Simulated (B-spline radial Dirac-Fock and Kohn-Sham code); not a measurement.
Elastic scattering of 155 keV electrons by the free darmstadtium atom

Calculated with a radial atomic solver, using relativistic (Dirac) partial waves in the static field of the Dirac-Fock atom with Furness-McCarthy exchange, without polarisation or absorption potentials.

```tsv
θ (°)	dσ/dΩ (a₀²/sr)	Sherman function
0	934	0.000
10	0.241	-0.001
20	0.0222	-0.001
30	0.00496	0.029
40	0.00172	0.092
50	0.000830	0.134
60	0.000514	0.096
70	0.000372	-0.020
80	0.000293	-0.178
90	0.000242	-0.345
100	0.000205	-0.496
110	0.000178	-0.616
120	0.000157	-0.689
130	0.000141	-0.706
140	0.000129	-0.662
150	0.000121	-0.559
160	0.000115	-0.404
170	0.000112	-0.212
180	0.000111	0.000
```

The total elastic cross section is 0.894 a₀², the first transport cross section 0.00484 a₀² and the second, weighted with (3/2) sin²θ, 0.00992 a₀². The mean deflection is ⟨1 − cos θ⟩ = 0.00542, and 0.11 % of the collisions scatter beyond 90°.

Phase shifts modulo π (rad) for κ = −1 to −5: -0.921, 0.647, -0.046, -0.484, -0.797.
